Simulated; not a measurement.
CH₅O₄Ta (`C[O][Ta](=[O])([OH])[OH]`). Charge 0, multiplicity 1. Ta takes the def2 core potential. The structure was optimised at the PBE0-D4/def2-TZVP level. It is one conformer, not always the lowest.

```xyz
11

C    -0.591    1.328   -1.519
O     0.180    0.662   -0.556
Ta    0.098   -0.685    0.763
O    -1.489   -1.358    0.769
O     0.408    0.035    2.514
O     1.373   -2.041    0.327
H    -1.615    0.942   -1.540
H    -0.140    1.194   -2.506
H    -0.619    2.397   -1.291
H     1.165    0.499    2.870
H     1.229   -2.974    0.168
```

Q: What is the dipole moment at PBE/def2-TZVPP? (An estimate is asked.)

A: Computed: 2.78 D, with components (2.29, 1.14, -1.09) D in this frame, pointing from negative to positive charge.

Q: And with r2SCAN, B3LYP, ωB97M-V? (Estimate.)

A: The calculation gave: r2SCAN 2.88 D, B3LYP 2.92 D, ωB97M-V 2.96 D.

Q: Give the Mulliken charges with PBE, B3LYP, ωB97M-V in def2-TZVPP. (Best estimate.)

A: Computed: 
```tsv
atom	PBE	B3LYP	ωB97M-V
C1	-0.12	-0.10	-0.15
O2	-0.32	-0.41	-0.40
Ta3	0.87	1.09	1.07
O4	-0.38	-0.44	-0.43
O5	-0.38	-0.43	-0.41
O6	-0.38	-0.43	-0.42
H7	0.11	0.11	0.12
H8	0.10	0.11	0.12
H9	0.10	0.11	0.12
H10	0.19	0.19	0.18
H11	0.20	0.20	0.19
```

B3LYP here is the variant with VWN-RPA as its local correlation; programs differ in this.

Wall times of runs on this molecule (11 atoms): PBE0-D4/def2-TZVPP single point, 4.3 s; B97M-V/def2-TZVPP single point, 15 s; wB97M-V/def2-TZVPP single point, 17 s; PBE0-D4/def2-TZVP relaxation, 39 s; PBE0-D4/def2-TZVP vibrational analysis, 3.6 min. They ran on 4 threads of Arm Neoverse V2. The hosts were shared, so the times are rough. The program was a development build.
